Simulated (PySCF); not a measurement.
Constitutional and geometric isomers with formula C2H4OS. Gas-phase values, no solvent. One relaxed conformer stands for each flexible species; it need not be the lowest. Strings in code marks are SMILES.

The four lowest singlet excitations (Tamm–Dancoff). The numbers are results of PySCF 2.14.0 with r2SCAN-D4/def2-TZVP, not measurements. Excitations are Tamm–Dancoff values on a coarser integration grid. The basis has no diffuse functions, so Rydberg states are missing or too high.

```json
[
 {"state": "S1", "energy (eV)": "5.09", "wavelength (nm)": "244", "oscillator strength": "0.000"},
 {"state": "S2", "energy (eV)": "5.77", "wavelength (nm)": "215", "oscillator strength": "0.009"},
 {"state": "S3", "energy (eV)": "6.40", "wavelength (nm)": "194", "oscillator strength": "0.000"},
 {"state": "S4", "energy (eV)": "6.58", "wavelength (nm)": "189", "oscillator strength": "0.096"}
]
```

Problem. Which member gives these states?
(A) `O/C=C\S` (H–O–C–C torsion 0°, C–C–S–H torsion -99°)
(B) `CC(=O)S` (O–C–S–H torsion 0°)
(C) `O/C=C/S` (H–O–C–C torsion -180°, C–C–S–H torsion 0°)
(D) `C1OCS1`

Solution. B, `CC(=O)S` (O–C–S–H torsion 0°)
